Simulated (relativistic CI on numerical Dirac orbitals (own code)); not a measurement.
Cm²²⁺: sensitivity of the levels to the model

Base calculation: Dirac-Coulomb-Breit CI, KLI orbitals optimised for each configuration, a model potential for QED, unscaled Slater integrals.

CI space (outside the closed core [Kr] 4d10 4f14): 5s2.5p6.5d6, 5s2.5p6.5d5.5f, 5s2.5p5.5d7, 5s2.5p6.5d5.6s, 5s2.5p4.5d8, 5s2.5p6.5d5.5g, 5s.5p6.5d7, 5s2.5p6.5d5.6p, 5s2.5p6.5d4.6s2, 5s2.5p6.5d4.5f.6s, 5s2.5p6.5d5.6d, 5p6.5d8, 5s2.5p6.5d5.7s, 5s.5p6.5d5.6s2, 5s.5p6.5d6.6s, 5p6.5d7.6s. Levels of other configurations are missing.

Variants: (1) valence Slater integrals scaled by 0.9; (2) QED terms removed; (3) configuration mixing switched off. Shifts of the energy above 5s2.5p6.5d6 3F_4, in cm⁻¹, for the lowest level and the first level of each name with at least 55 % of one term (blank where a level changes its place among those of its configuration and J or its character, or is not in the variant):

| Level | Base | Δ(1) | Δ(2) | Δ(3) |
| --- | --- | --- | --- | --- |
| 5s2.5p6.5d6 3F_4 | 0 | 0 | 0 | 0 |
| 5s2.5p6.5d6 5D_3 | 91553 | +1493 | -242 | -1078 |
| 5s2.5p6.5d6 3G_5 | 115172 | -1313 | -233 | -1548 |
| 5s2.5p6.5d6 3H_6 | 117718 | -1627 | -234 | -2834 |
| 5s2.5p6.5d6 3P_1 | 150700 | -3947 | -239 | +3992 |
| 5s2.5p6.5d6 5D_2 | 196532 | +1299 | -468 | -438 |
| 5s2.5p6.5d6 5D_0 | 201975 | +677 | -467 | +286 |
| 5s2.5p6.5d6 3H_5 | 221730 | -1248 | -474 | -2104 |
| 5s2.5p6.5d6 1I_6 | 231622 | -2392 | -472 | -3136 |
| 5s2.5p6.5d6 1D_2 | 305665 | -9244 | -457 | +7348 |
| 5s2.5p6.5d6 1S_0 | 335726 | -11220 | -477 | +9632 |
| 5s2.5p5.5d7 5G°_6 | 979074 | +8173 | +941 | -1761 |
| 5s2.5p5.5d7 3P°_0 | 997189 | +6141 | +937 | +1460 |
| 5s2.5p5.5d7 5G°_5 | 1083576 | +8304 | +688 | +4565 |

At this charge energies of transitions that change n are usually good to better than 1 %, and those within a shell (Δn = 0) to a few per cent. Terms inside the open d or f shell come out 10 to 20 % too wide with unscaled integrals.

Ionisation energy from the two ground configurations alone: base 580.454 eV. The NIST ASD value (theoretical) is 580 eV.

LS names give the leading component of a level, which can be under half, so a name can repeat, a term be missing and a line seem to break the LS rules.

Time and hardware: 4 timed runs behind this took 2.3 to 2.8 s of wall time each, on one thread (processor not recorded).
